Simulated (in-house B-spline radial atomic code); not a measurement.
Inner levels of seaborgium as electrons are removed. A shift is the extra binding of the orbital against the neutral atom ([Rn] 5f14 6d4 7s2). Computed with a radial B-spline atomic code at the basis-set limit: non-relativistic Hartree-Fock, average of the configuration, point nuclei.

For ions that NIST doesn't list, the configuration is carried over from the isoelectronic series.

This level leaves out relativity, spin-orbit splitting included, which matters for heavy ions.

```
  ion  configuration  shift of 4s (eV)  shift of 3s (eV)  shift of 2p (eV)  radius of 4s (bohr)  radius of 3s (bohr)  radius of 2p (bohr)  Σ<r²> (bohr²)  change of density at nucleus (bohr⁻³)
Sg51+  [Kr] 4d10 4f9           2000.48           2181.74           2249.43              0.29185              0.14509             0.049955         2.6495                                -982.94
Sg52+  [Kr] 4d10 4f8           2081.84           2283.76           2354.74              0.29071              0.14499             0.049957         2.5523                                -894.92
Sg53+  [Kr] 4d10 4f7           2163.91           2386.96           2461.47              0.28956              0.14489             0.049958         2.4577                                -804.94
Sg54+  [Kr] 4d10 4f6           2246.67           2491.34           2569.61              0.28842              0.14479             0.049959         2.3655                                -712.97
Sg55+  [Kr] 4d10 4f5           2330.14           2596.89           2679.18              0.28729              0.14469              0.04996         2.2757                                -619.02
Sg56+  [Kr] 4d10 4f4           2414.29           2703.59           2790.15              0.28615              0.14458             0.049962         2.1882                                -523.06
Sg57+  [Kr] 4d10 4f3           2499.14           2811.45           2902.54              0.28502              0.14446             0.049963         2.1029                                -425.13
Sg58+  [Kr] 4d10 4f2           2584.66           2920.45           3016.33              0.28389              0.14435             0.049964         2.0198                                 -325.2
Sg59+  [Kr] 4d10 4f1           2670.88           3030.58           3131.54              0.28277              0.14423             0.049965         1.9387                                -223.28
Sg60+      [Kr] 4d10           2757.76           3141.85           3248.14              0.28165              0.14411             0.049966         1.8596                                 -119.4
Sg61+       [Kr] 4d9           2839.71           3245.72           3366.03              0.28073              0.14398             0.049958         1.7676                                  2.572
Sg62+       [Kr] 4d8           2922.15           3350.36           3484.98              0.27982              0.14385              0.04995         1.6773                                 126.23
Sg63+       [Kr] 4d7            3005.1           3455.76              3605              0.27892              0.14372             0.049942         1.5884                                 251.61
```

Time and hardware: 14 timed runs behind this needed 0.06 to 0.14 s of wall time each (median 0.08 s), on one thread (processor not recorded).
